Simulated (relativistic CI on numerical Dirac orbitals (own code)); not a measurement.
# Cf66+: sensitivity of the levels to the model

Base calculation: Dirac-Coulomb-Breit CI, KLI orbitals optimised for each configuration, model QED (radiative potential, 1s self-energy scaled to tabulated hydrogen-like ionisation energies), unscaled Slater integrals.

Configurations in the expansion (outside the closed core [Ar] 3d10): 4s²4p², 4s²4p4d, 4s4p³, 4s²4d², 4p⁴, 4s²4p4f, 4s4p²4d, 4s²4f², 4s4p²4f, 4p²4d², 4s²4d4f, 4s4p4d², 4p³4d, 4p²4f², 4s4p4d4f, 4p³4f. Levels of other configurations are missing.

Variants: (1) Breit term removed; (2) QED terms removed. Shifts of the energy above 4s²4p² ³P0, in eV, for the lowest level and the first level of each name with at least 55 % of one term (blank where a level changes its place among those of its configuration and J or its character, or is not in the variant):

| Level | Base | Δ(1) | Δ(2) |
| --- | --- | --- | --- |
| 4s²4p² ³P0 | 0.00 | 0.00 | 0.00 |
| 4s²4p² ³P1 | 434.94 | +4.37 | -0.07 |
| 4s²4p² ¹D2 | 441.22 | +4.52 | -0.07 |
| 4s²4p4d ³F°2 | 675.50 | +5.56 | +0.96 |
| 4s²4p² ³P2 | 881.20 | +8.71 | -0.10 |
| 4s²4p² ¹S0 | 895.10 | +8.53 | -0.11 |
| 4s²4p4f ³G3 | 1035.75 | +8.02 | +1.00 |
| 4s4p³ ³D°3 | 1042.71 | +5.58 | +3.71 |
| 4s4p³ ³P°0 | 1051.10 | +5.22 | +3.63 |
| 4s4p³ ¹D°2 | 1065.44 | +5.64 | +3.54 |
| 4s²4p4d ³P°0 | 1139.10 | +9.40 | +1.06 |
| 4s²4p4d ³F°4 | 1207.04 | +11.43 | +0.73 |
| 4p⁴ ³P2 | 1229.70 | +2.33 | +7.24 |
| 4s²4p4d ³D°3 | 1233.76 | +11.18 | +0.79 |

At this charge energies of transitions that change n are usually good to better than 1 %, and those within a shell (Δn = 0) to a few per cent.

Ionisation energy from the two ground configurations alone: base 5097.79 eV; Breit term removed 5107.59 eV. The NIST ASD value (theoretical) is 5100 eV.

LS names give the leading component of a level, which can be under half, so a name can repeat, a term be missing and a line seem to break the LS rules.

Cost: 3 timed runs behind this needed 0.98 to 1.4 s of wall time each, on one thread (processor not recorded).
